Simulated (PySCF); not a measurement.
Constitutional and geometric isomers with formula C2H8B2. All species are isolated molecules in the gas phase. One relaxed conformer stands for each flexible species; it need not be the lowest. Strings in code marks are SMILES.

The HOMO–LUMO gap from two functionals at the same geometries (B3LYP-D3(BJ)/def2-TZVP), both in PySCF: PBE-D3(BJ)/def2-TZVP and ωB97X-D3(BJ)/def2-TZVP. 

```json
[
 {"species": "`BB(C)C`", "ωB97X-D3(BJ)/def2-TZVP (eV)": "10.88"},
 {"species": "`CBBC` (C–B–B–C torsion 90°)", "ωB97X-D3(BJ)/def2-TZVP (eV)": "11.23"},
 {"species": "`BCCB`", "ωB97X-D3(BJ)/def2-TZVP (eV)": "11.83"},
 {"species": "`BCBC`", "ωB97X-D3(BJ)/def2-TZVP (eV)": "11.78"},
 {"species": "`BBCC`", "ωB97X-D3(BJ)/def2-TZVP (eV)": "11.12"},
 {"species": "`BC(B)C`", "ωB97X-D3(BJ)/def2-TZVP (eV)": "11.45"}
]
```

Task: What does PBE-D3(BJ)/def2-TZVP give for each?

Result: 
- `BB(C)C`: 3.90
- `CBBC` (C–B–B–C torsion 90°): 4.27
- `BCCB`: 4.79
- `BCBC`: 4.74
- `BBCC`: 4.10
- `BC(B)C`: 4.53
Over these rows, drawn at random from the members with no instability flagged (it was tested for open shells, ions and some series alone), PBE minus ωB97X-D3(BJ): mean -6.99 eV, from -7.04 eV to -6.92 eV.
